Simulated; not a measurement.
# Molecular dynamics of CH$_{4}$B$_{2}$O

input.yaml

```yaml
crystal:
  periodic: [false, false, false]
  atoms:
    - { symbol: B, position_ang: [-0.584618, 0.694298, -0.623202] }
    - { symbol: C, position_ang: [0.670154, 0.315532, 0.298871] }
    - { symbol: B, position_ang: [-0.13248, -1.071128, 0.265541] }
    - { symbol: O, position_ang: [-1.179001, -0.59358, -0.566242] }
    - { symbol: H, position_ang: [-1.027644, 1.613797, -1.210749] }
    - { symbol: H, position_ang: [0.755886, 0.819172, 1.255659] }
    - { symbol: H, position_ang: [1.649265, 0.331209, -0.168017] }
    - { symbol: H, position_ang: [-0.059361, -2.166401, 0.69214] }
magnetization:
  spin_polarized: true
basis:
  gaussian: { orbitals: "6-31G" }
hamiltonian:
  xc: hf
md:
  timestep: 0.5
  n_steps: 150
  ensemble: nvt_nose_hoover
  temperature: 1500.0
  initial_velocities: maxwell_boltzmann
  seed: 643607
  nose_hoover: { tau: 20.0, chain_length: 5 }
```

Run as:

```bash
$ dft run input.yaml --threads 1 --pin off --max-ram 2048MiB --backend cpu --events-out ev --progress --plain --runs-dir out
```

It starts from a relaxed structure.

Output, in part (one step line in 2, the closing report, with atoms numbered from 0):

```
md step     0: t =     0.00 fs  T =  1500.0 K  F+E_penalty+E_count = -4473.61186658 eV  E_kin = 1.163340 eV  conserved = -4472.44852659 eV  (29 SCF iters)
md step     2: t =     1.00 fs  T =  1350.8 K  F+E_penalty+E_count = -4473.49442424 eV  E_kin = 1.047596 eV  conserved = -4472.44688017 eV  (25 SCF iters)
md step     4: t =     2.00 fs  T =  1038.4 K  F+E_penalty+E_count = -4473.24799460 eV  E_kin = 0.805349 eV  conserved = -4472.44323163 eV  (25 SCF iters)
md step     6: t =     3.00 fs  T =   823.0 K  F+E_penalty+E_count = -4473.07868405 eV  E_kin = 0.638304 eV  conserved = -4472.44244069 eV  (27 SCF iters)
md step     8: t =     4.00 fs  T =   772.3 K  F+E_penalty+E_count = -4473.03861501 eV  E_kin = 0.598983 eV  conserved = -4472.44434429 eV  (28 SCF iters)
md step    10: t =     5.00 fs  T =   759.5 K  F+E_penalty+E_count = -4473.02546822 eV  E_kin = 0.589026 eV  conserved = -4472.44520593 eV  (27 SCF iters)
md step    12: t =     6.00 fs  T =   704.1 K  F+E_penalty+E_count = -4472.97679267 eV  E_kin = 0.546057 eV  conserved = -4472.44484166 eV  (27 SCF iters)
md step    14: t =     7.00 fs  T =   614.9 K  F+E_penalty+E_count = -4472.90132664 eV  E_kin = 0.476916 eV  conserved = -4472.44476082 eV  (27 SCF iters)
md step    16: t =     8.00 fs  T =   500.5 K  F+E_penalty+E_count = -4472.80603377 eV  E_kin = 0.388203 eV  conserved = -4472.44483869 eV  (28 SCF iters)
md step    18: t =     9.00 fs  T =   378.3 K  F+E_penalty+E_count = -4472.70337225 eV  E_kin = 0.293409 eV  conserved = -4472.44340773 eV  (28 SCF iters)
md step    20: t =    10.00 fs  T =   364.3 K  F+E_penalty+E_count = -4472.68463861 eV  E_kin = 0.282566 eV  conserved = -4472.44197688 eV  (28 SCF iters)
md step    22: t =    11.00 fs  T =   549.2 K  F+E_penalty+E_count = -4472.82089860 eV  E_kin = 0.425973 eV  conserved = -4472.44437357 eV  (27 SCF iters)
md step    24: t =    12.00 fs  T =   782.1 K  F+E_penalty+E_count = -4472.98733948 eV  E_kin = 0.606598 eV  conserved = -4472.44643184 eV  (37 SCF iters)
md step    26: t =    13.00 fs  T =   906.9 K  F+E_penalty+E_count = -4473.06027177 eV  E_kin = 0.703332 eV  conserved = -4472.44524030 eV  (37 SCF iters)
md step    28: t =    14.00 fs  T =   966.0 K  F+E_penalty+E_count = -4473.07816364 eV  E_kin = 0.749196 eV  conserved = -4472.44402032 eV  (37 SCF iters)
md step    30: t =    15.00 fs  T =  1032.0 K  F+E_penalty+E_count = -4473.09893051 eV  E_kin = 0.800351 eV  conserved = -4472.44387177 eV  (36 SCF iters)
md step    32: t =    16.00 fs  T =  1108.8 K  F+E_penalty+E_count = -4473.12462202 eV  E_kin = 0.859973 eV  conserved = -4472.44399137 eV  (38 SCF iters)
md step    34: t =    17.00 fs  T =  1180.2 K  F+E_penalty+E_count = -4473.14179879 eV  E_kin = 0.915348 eV  conserved = -4472.44353938 eV  (39 SCF iters)
md step    36: t =    18.00 fs  T =  1264.6 K  F+E_penalty+E_count = -4473.16561513 eV  E_kin = 0.980802 eV  conserved = -4472.44311976 eV  (37 SCF iters)
md step    38: t =    19.00 fs  T =  1376.6 K  F+E_penalty+E_count = -4473.20824593 eV  E_kin = 1.067657 eV  conserved = -4472.44394227 eV  (56 SCF iters)
md step    40: t =    20.00 fs  T =  1443.7 K  F+E_penalty+E_count = -4473.21395003 eV  E_kin = 1.119710 eV  conserved = -4472.44576769 eV  (37 SCF iters)
md step    42: t =    21.00 fs  T =  1334.5 K  F+E_penalty+E_count = -4473.08198011 eV  E_kin = 1.034960 eV  conserved = -4472.44551883 eV  (39 SCF iters)
md step    44: t =    22.00 fs  T =  1081.6 K  F+E_penalty+E_count = -4472.84156972 eV  E_kin = 0.838815 eV  conserved = -4472.44118034 eV  (38 SCF iters)
md step    46: t =    23.00 fs  T =   976.3 K  F+E_penalty+E_count = -4472.72550729 eV  E_kin = 0.757217 eV  conserved = -4472.43992309 eV  (39 SCF iters)
md step    48: t =    24.00 fs  T =  1106.3 K  F+E_penalty+E_count = -4472.79715545 eV  E_kin = 0.857973 eV  conserved = -4472.44457664 eV  (39 SCF iters)
md step    50: t =    25.00 fs  T =  1167.8 K  F+E_penalty+E_count = -4472.80944034 eV  E_kin = 0.905696 eV  conserved = -4472.44588156 eV  (40 SCF iters)
md step    52: t =    26.00 fs  T =  1020.3 K  F+E_penalty+E_count = -4472.65765242 eV  E_kin = 0.791278 eV  conserved = -4472.44255201 eV  (40 SCF iters)
md step    54: t =    27.00 fs  T =   846.6 K  F+E_penalty+E_count = -4472.49320321 eV  E_kin = 0.656591 eV  conserved = -4472.44048975 eV  (39 SCF iters)
md step    56: t =    28.00 fs  T =   801.2 K  F+E_penalty+E_count = -4472.43463693 eV  E_kin = 0.621375 eV  conserved = -4472.44075162 eV  (40 SCF iters)
md step    58: t =    29.00 fs  T =   886.6 K  F+E_penalty+E_count = -4472.47796191 eV  E_kin = 0.687632 eV  conserved = -4472.44125641 eV  (41 SCF iters)
md step    60: t =    30.00 fs  T =  1058.7 K  F+E_penalty+E_count = -4472.58650325 eV  E_kin = 0.821066 eV  conserved = -4472.44216971 eV  (39 SCF iters)
md step    62: t =    31.00 fs  T =  1231.2 K  F+E_penalty+E_count = -4472.69379496 eV  E_kin = 0.954879 eV  conserved = -4472.44409926 eV  (39 SCF iters)
md step    64: t =    32.00 fs  T =  1257.8 K  F+E_penalty+E_count = -4472.68707312 eV  E_kin = 0.975504 eV  conserved = -4472.44510726 eV  (39 SCF iters)
md step    66: t =    33.00 fs  T =  1091.8 K  F+E_penalty+E_count = -4472.53069084 eV  E_kin = 0.846765 eV  conserved = -4472.44158866 eV  (40 SCF iters)
md step    68: t =    34.00 fs  T =   997.7 K  F+E_penalty+E_count = -4472.43447617 eV  E_kin = 0.773794 eV  conserved = -4472.43760990 eV  (37 SCF iters)
md step    70: t =    35.00 fs  T =  1224.2 K  F+E_penalty+E_count = -4472.59564644 eV  E_kin = 0.949474 eV  conserved = -4472.44212351 eV  (37 SCF iters)
md step    72: t =    36.00 fs  T =  1474.3 K  F+E_penalty+E_count = -4472.77325944 eV  E_kin = 1.143373 eV  conserved = -4472.44735933 eV  (37 SCF iters)
md step    74: t =    37.00 fs  T =  1361.7 K  F+E_penalty+E_count = -4472.66382172 eV  E_kin = 1.056090 eV  conserved = -4472.44536296 eV  (38 SCF iters)
md step    76: t =    38.00 fs  T =   984.7 K  F+E_penalty+E_count = -4472.35110637 eV  E_kin = 0.763731 eV  conserved = -4472.43994896 eV  (39 SCF iters)
md step    78: t =    39.00 fs  T =   719.5 K  F+E_penalty+E_count = -4472.13267205 eV  E_kin = 0.558032 eV  conserved = -4472.43759508 eV  (39 SCF iters)
md step    80: t =    40.00 fs  T =   750.9 K  F+E_penalty+E_count = -4472.14951895 eV  E_kin = 0.582368 eV  conserved = -4472.43940959 eV  (38 SCF iters)
md step    82: t =    41.00 fs  T =   966.8 K  F+E_penalty+E_count = -4472.30736236 eV  E_kin = 0.749848 eV  conserved = -4472.44128688 eV  (37 SCF iters)
md step    84: t =    42.00 fs  T =  1209.0 K  F+E_penalty+E_count = -4472.48136042 eV  E_kin = 0.937656 eV  conserved = -4472.44230422 eV  (39 SCF iters)
md step    86: t =    43.00 fs  T =  1377.1 K  F+E_penalty+E_count = -4472.59534292 eV  E_kin = 1.068022 eV  conserved = -4472.44316897 eV  (37 SCF iters)
md step    88: t =    44.00 fs  T =  1406.4 K  F+E_penalty+E_count = -4472.60046007 eV  E_kin = 1.090718 eV  conserved = -4472.44336692 eV  (39 SCF iters)
md step    90: t =    45.00 fs  T =  1301.5 K  F+E_penalty+E_count = -4472.50125351 eV  E_kin = 1.009360 eV  conserved = -4472.44208742 eV  (39 SCF iters)
md step    92: t =    46.00 fs  T =  1209.5 K  F+E_penalty+E_count = -4472.41119102 eV  E_kin = 0.938026 eV  conserved = -4472.43835402 eV  (37 SCF iters)
md step    94: t =    47.00 fs  T =  1388.0 K  F+E_penalty+E_count = -4472.53557348 eV  E_kin = 1.076463 eV  conserved = -4472.43982747 eV  (37 SCF iters)
md step    96: t =    48.00 fs  T =  1722.9 K  F+E_penalty+E_count = -4472.78245791 eV  E_kin = 1.336194 eV  conserved = -4472.44554245 eV  (37 SCF iters)
md step    98: t =    49.00 fs  T =  1806.9 K  F+E_penalty+E_count = -4472.82751948 eV  E_kin = 1.401341 eV  conserved = -4472.44512893 eV  (37 SCF iters)
md step   100: t =    50.00 fs  T =  1594.7 K  F+E_penalty+E_count = -4472.64159278 eV  E_kin = 1.236767 eV  conserved = -4472.44089088 eV  (37 SCF iters)
md step   102: t =    51.00 fs  T =  1349.3 K  F+E_penalty+E_count = -4472.43477053 eV  E_kin = 1.046463 eV  conserved = -4472.43831408 eV  (38 SCF iters)
md step   104: t =    52.00 fs  T =  1251.5 K  F+E_penalty+E_count = -4472.34759139 eV  E_kin = 0.970651 eV  conserved = -4472.43942046 eV  (37 SCF iters)
md step   106: t =    53.00 fs  T =  1241.4 K  F+E_penalty+E_count = -4472.32887809 eV  E_kin = 0.962763 eV  conserved = -4472.44120053 eV  (38 SCF iters)
md step   108: t =    54.00 fs  T =  1211.5 K  F+E_penalty+E_count = -4472.29157127 eV  E_kin = 0.939567 eV  conserved = -4472.44016643 eV  (39 SCF iters)
md step   110: t =    55.00 fs  T =  1234.9 K  F+E_penalty+E_count = -4472.29454016 eV  E_kin = 0.957738 eV  conserved = -4472.43864316 eV  (38 SCF iters)
md step   112: t =    56.00 fs  T =  1391.8 K  F+E_penalty+E_count = -4472.40432610 eV  E_kin = 1.079444 eV  conserved = -4472.44217468 eV  (38 SCF iters)
md step   114: t =    57.00 fs  T =  1459.0 K  F+E_penalty+E_count = -4472.44187334 eV  E_kin = 1.131539 eV  conserved = -4472.44494535 eV  (40 SCF iters)
md step   116: t =    58.00 fs  T =  1292.2 K  F+E_penalty+E_count = -4472.29032968 eV  E_kin = 1.002155 eV  conserved = -4472.43955776 eV  (39 SCF iters)
md step   118: t =    59.00 fs  T =  1256.5 K  F+E_penalty+E_count = -4472.24351667 eV  E_kin = 0.974521 eV  conserved = -4472.43611091 eV  (39 SCF iters)
md step   120: t =    60.00 fs  T =  1563.5 K  F+E_penalty+E_count = -4472.46971631 eV  E_kin = 1.212617 eV  conserved = -4472.44250354 eV  (41 SCF iters)
md step   122: t =    61.00 fs  T =  1811.7 K  F+E_penalty+E_count = -4472.64225433 eV  E_kin = 1.405046 eV  conserved = -4472.44462019 eV  (40 SCF iters)
md step   124: t =    62.00 fs  T =  1785.9 K  F+E_penalty+E_count = -4472.59683005 eV  E_kin = 1.385060 eV  conserved = -4472.44126820 eV  (39 SCF iters)
md step   126: t =    63.00 fs  T =  1657.0 K  F+E_penalty+E_count = -4472.47563166 eV  E_kin = 1.285112 eV  conserved = -4472.43980151 eV  (39 SCF iters)
md step   128: t =    64.00 fs  T =  1531.4 K  F+E_penalty+E_count = -4472.36111736 eV  E_kin = 1.187678 eV  conserved = -4472.44044101 eV  (40 SCF iters)
md step   130: t =    65.00 fs  T =  1400.0 K  F+E_penalty+E_count = -4472.24133524 eV  E_kin = 1.085804 eV  conserved = -4472.43875547 eV  (39 SCF iters)
md step   132: t =    66.00 fs  T =  1368.0 K  F+E_penalty+E_count = -4472.20002178 eV  E_kin = 1.060965 eV  conserved = -4472.43791350 eV  (40 SCF iters)
md step   134: t =    67.00 fs  T =  1482.0 K  F+E_penalty+E_count = -4472.27381634 eV  E_kin = 1.149397 eV  conserved = -4472.43998141 eV  (40 SCF iters)
md step   136: t =    68.00 fs  T =  1590.6 K  F+E_penalty+E_count = -4472.34220333 eV  E_kin = 1.233604 eV  conserved = -4472.44256241 eV  (40 SCF iters)
md step   138: t =    69.00 fs  T =  1497.1 K  F+E_penalty+E_count = -4472.25230834 eV  E_kin = 1.161076 eV  conserved = -4472.44372028 eV  (40 SCF iters)
md step   140: t =    70.00 fs  T =  1185.5 K  F+E_penalty+E_count = -4471.98851517 eV  E_kin = 0.919414 eV  conserved = -4472.43782792 eV  (38 SCF iters)
md step   142: t =    71.00 fs  T =  1104.6 K  F+E_penalty+E_count = -4471.90679969 eV  E_kin = 0.856699 eV  conserved = -4472.43326899 eV  (40 SCF iters)
md step   144: t =    72.00 fs  T =  1531.0 K  F+E_penalty+E_count = -4472.22745504 eV  E_kin = 1.187347 eV  conserved = -4472.44156760 eV  (41 SCF iters)
md step   146: t =    73.00 fs  T =  1948.5 K  F+E_penalty+E_count = -4472.52969791 eV  E_kin = 1.511150 eV  conserved = -4472.44502514 eV  (39 SCF iters)
md step   148: t =    74.00 fs  T =  2030.7 K  F+E_penalty+E_count = -4472.56280847 eV  E_kin = 1.574946 eV  conserved = -4472.44124321 eV  (38 SCF iters)
md step   150: t =    75.00 fs  T =  1968.9 K  F+E_penalty+E_count = -4472.48729436 eV  E_kin = 1.527015 eV  conserved = -4472.43827622 eV  (57 SCF iters)
Total energy: -4472.48729436 eV, -164.3608765070 hartree
Atom 0 at    -0.529185     0.705704    -0.583244 Å, force    -1.383754     0.626739    -4.181652 eV/Å
Atom 1 at     0.694298     0.347629     0.267106 Å, force    -0.668960    -1.448800     1.289611 eV/Å
Atom 2 at    -0.154464    -1.108935     0.284688 Å, force     0.392446     4.245911    -3.115307 eV/Å
Atom 3 at    -1.234254    -0.619978    -0.562513 Å, force     1.593877     1.804539     1.968142 eV/Å
Atom 4 at    -0.827358     1.730817    -1.379814 Å, force     0.185369    -2.185498     1.817432 eV/Å
Atom 5 at     0.434170     0.817946     1.190225 Å, force     0.557106     0.630171     1.269191 eV/Å
Atom 6 at     1.764457     0.498273     0.048721 Å, force    -1.061538    -0.261524    -0.015858 eV/Å
Atom 7 at     0.177455    -2.129594     0.395361 Å, force     0.385454    -3.411538     0.968441 eV/Å
Dipole moment:     0.335684     0.132664     0.336772 e Å
```

The run went to its last step. The conserved energy stayed within 1.9 meV per atom of its start (net change 1.3 meV per atom), so the integration is sound. A run of 0.075 ps of so small a system gives no equilibrium averages. Limits of this set-up: no polarisation functions.

The same pairs are bonded in the first frame and the last. Pairs count as bonded within 1.25 times the sum of covalent radii (0.12 Å more for H–H).

Last frame:

```xyz
8
Properties=species:S:1:pos:R:3
B -0.529 0.706 -0.583
C 0.694 0.348 0.267
B -0.154 -1.109 0.285
O -1.234 -0.620 -0.562
H -0.827 1.731 -1.380
H 0.434 0.818 1.190
H 1.764 0.498 0.049
H 0.177 -2.130 0.395
```

Run time: 76 s on 1 CPU thread of a shared host.
